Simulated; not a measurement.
Compare A (`C=CN[SiH2]C`) with its isomer B (`CC(=N)C[SiH3]`).

Program: an electronic-structure code. Geometries: PBE0-D4/def2-TZVP. ΔE: electronic, gas phase. CCSD(T)/CBS adds triple-zeta CCSD(T) − MP2 to the extrapolated MP2 energy (def2 sets, frozen cores). Functionals use def2-TZVPP. B3LYP here is the variant with VWN-RPA as its local correlation; programs differ in this. Each species was taken in one conformer, which may not be the lowest.

A:

```xyz
14

C     0.854    2.410   -1.343
C     0.105    1.636   -0.557
N     0.240    0.275   -0.369
Si   -0.895   -0.754    0.443
C     0.008   -2.223    1.143
H     0.671    3.473   -1.391
H     1.662    2.007   -1.944
H    -0.698    2.080    0.027
H     0.985   -0.143   -0.906
H    -1.981   -1.240   -0.459
H    -1.529    0.083    1.497
H     0.765   -1.913    1.866
H     0.502   -2.793    0.351
H    -0.692   -2.897    1.643
```

B:

```xyz
14

C     0.030    1.684    0.475
C     0.791    0.432    0.146
N     1.861    0.056    0.715
C     0.203   -0.429   -0.929
Si   -1.042   -1.665   -0.234
H     0.460    2.200    1.334
H    -1.019    1.457    0.687
H     0.038    2.363   -0.383
H     2.136    0.718    1.440
H     0.998   -1.005   -1.407
H    -0.303    0.174   -1.689
H    -0.366   -2.617    0.681
H    -2.113   -0.952    0.516
H    -1.674   -2.415   -1.352
```

**Question.** Which is lower in electronic energy at CCSD(T)/CBS, and by how much? (An estimate is asked.)

**Answer.** The program gave: A, by 65.6 kJ/mol.

**Question.** Give E(B) − E(A) in kJ/mol with PBE0-D4, ωB97M-V, B3LYP-D4, r2SCAN-D4, HF/def2-TZVPP, PBE-D4, B3LYP. (Estimate.)

**Answer.** Computed: PBE0-D4 64.7, ωB97M-V 66.2, B3LYP-D4 69.6, r2SCAN-D4 68.7, HF/def2-TZVPP 71.6, PBE-D4 62.1, B3LYP 73.2. None reverses the order clearly.

Largest T1 diagnostic: 0.012.

In def2-TZVPP, CCSD(T) changes the Hartree–Fock value by −11.0 kJ/mol (the triples alone add −2.2 kJ/mol) and MP2 changes it by −6.7 kJ/mol. The D4 term adds −3.6 kJ/mol with B3LYP and −2.0 kJ/mol with PBE0; it sums over pairs of atoms, weighted by their polarisabilities, and B3LYP, whose exchange is more repulsive, gets the larger term.

Wall-clock times of runs on species here (14 atoms): PBE-D4/def2-TZVPP single point (2 runs), 3 to 3.8 s each on 2 to 4 threads, plus one NVIDIA H100 GPU for one of the runs; r2SCAN-D4/def2-TZVPP single point (2 runs), 3.2 to 7.5 s each on 2 to 4 threads, plus one NVIDIA H100 GPU for one of the runs; wB97M-V/def2-TZVPP single point (2 runs), 5.5 to 18 s each on 2 to 4 threads, plus one NVIDIA H100 GPU for one of the runs; CCSD(T)/def2-TZVPP single point (2 runs), 5.5 s to 5.3 min each on 2 to 4 threads, plus one NVIDIA H100 GPU for one of the runs. They ran on AMD EPYC 7R13 or Arm Neoverse V1. The hosts and some GPUs were shared, and the program was a development build.
